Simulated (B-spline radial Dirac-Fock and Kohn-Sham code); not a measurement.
# How the binding energies of Cm⁶⁺ add up

System: the Cm⁶⁺ ion, configuration [Rn] 5f4, inside a Watson sphere of charge -6 and radius 3 Å (a model of the Madelung potential; inside it an electron's potential energy is raised by 28.8 eV); nuclear rms radius 5.8153 fm (A = 247).

Input file task.json (cfg lists n, l and occupation; rrms is the nuclear radius in fm):

```json
{"items": [{
  "Z": 96,
  "q": 6,
  "cfg": [[1, 0, 2], [2, 0, 2], [2, 1, 6], [3, 0, 2], [3, 1, 6], [3, 2, 10], [4, 0, 2], [4, 1, 6], [4, 2, 10], [4, 3, 14], [5, 0, 2], [5, 1, 6], [5, 2, 10], [5, 3, 4], [6, 0, 2], [6, 1, 6]],
  "A": 247,
  "rrms": 5.8153,
  "watson": [-6, 3.0],
  "do": ["binding"]
}]}
```

Run with: `python xray_run.py task.json out`

Method: Dirac-Fock ΔSCF + Breit + QED. Computed with an atomic code on a B-spline grid. Electron correlation is not included. Energies are counted from the vacuum level.

All terms are in eV, carry their sign (relaxation lowers the binding energy) and add up to the binding energy; ⟨r⟩ is the mean radius of the orbital in the initial state.

| subshell | −ε (Koopmans) | relaxation | Breit | QED | binding energy | ⟨r⟩ (bohr) |
| --- | --- | --- | --- | --- | --- | --- |
| K | 129255.9 | -106.45 | -557.50 | -298.45 | 128293.5 | 0.013 |
| L1 | 24781.4 | -62.73 | -70.73 | -50.77 | 24597.2 | 0.053 |
| L2 | 23908.2 | -68.91 | -117.15 | -5.04 | 23717.1 | 0.043 |
| L3 | 19164.2 | -61.91 | -60.34 | -6.86 | 19035.1 | 0.053 |
| M1 | 6472.8 | -34.72 | -14.21 | -11.92 | 6412.0 | 0.138 |
| M2 | 6075.1 | -36.45 | -23.94 | -1.54 | 6013.2 | 0.129 |
| M3 | 4959.2 | -32.61 | -11.48 | -1.86 | 4913.3 | 0.148 |
| M4 | 4339.3 | -36.50 | -10.34 | 0.82 | 4293.3 | 0.128 |
| M5 | 4120.2 | -35.26 | -6.82 | 0.28 | 4078.4 | 0.134 |
| N1 | 1779.4 | -15.38 | -3.31 | -3.20 | 1757.5 | 0.298 |
| N2 | 1596.5 | -15.60 | -5.72 | -0.33 | 1574.9 | 0.296 |
| N3 | 1295.6 | -13.62 | -2.32 | -0.43 | 1279.3 | 0.332 |
| N4 | 1005.5 | -14.00 | -1.75 | 0.26 | 990.0 | 0.328 |
| N5 | 950.7 | -13.43 | -0.89 | 0.12 | 936.5 | 0.338 |
| N6 | 568.1 | -14.45 | -0.05 | 0.24 | 553.9 | 0.324 |
| N7 | 553.5 | -14.15 | 0.34 | 0.19 | 539.9 | 0.330 |
| O1 | 460.7 | -5.46 | -0.74 | -0.81 | 453.7 | 0.616 |
| O2 | 384.7 | -5.22 | -1.26 | -0.05 | 378.1 | 0.637 |
| O3 | 309.6 | -4.31 | -0.41 | -0.08 | 304.8 | 0.711 |
| O4 | 194.1 | -3.73 | -0.21 | 0.08 | 190.2 | 0.783 |
| O5 | 182.4 | -3.49 | -0.03 | 0.05 | 179.0 | 0.808 |
| O6,7 | 60.16 | -1.96 | 0.14 | 0.05 | 58.38 | 1.070 |
| P1 | 110.0 | -0.88 | -0.15 | -0.19 | 108.8 | 1.301 |
| P2 | 82.85 | -0.80 | -0.25 | -0.01 | 81.79 | 1.400 |
| P3 | 66.79 | -0.55 | -0.07 | -0.01 | 66.16 | 1.569 |

For the deepest level, K (1s), the Breit terms make up -0.435 % of the binding energy, QED -0.233 % and orbital relaxation -0.083 %.

Spin-orbit splittings: 2p 4682.1 eV, 3p 1099.9 eV, 3d 214.9 eV, 4p 295.6 eV, 4d 53.56 eV, 4f 13.97 eV, 5p 73.28 eV, 5d 11.24 eV.
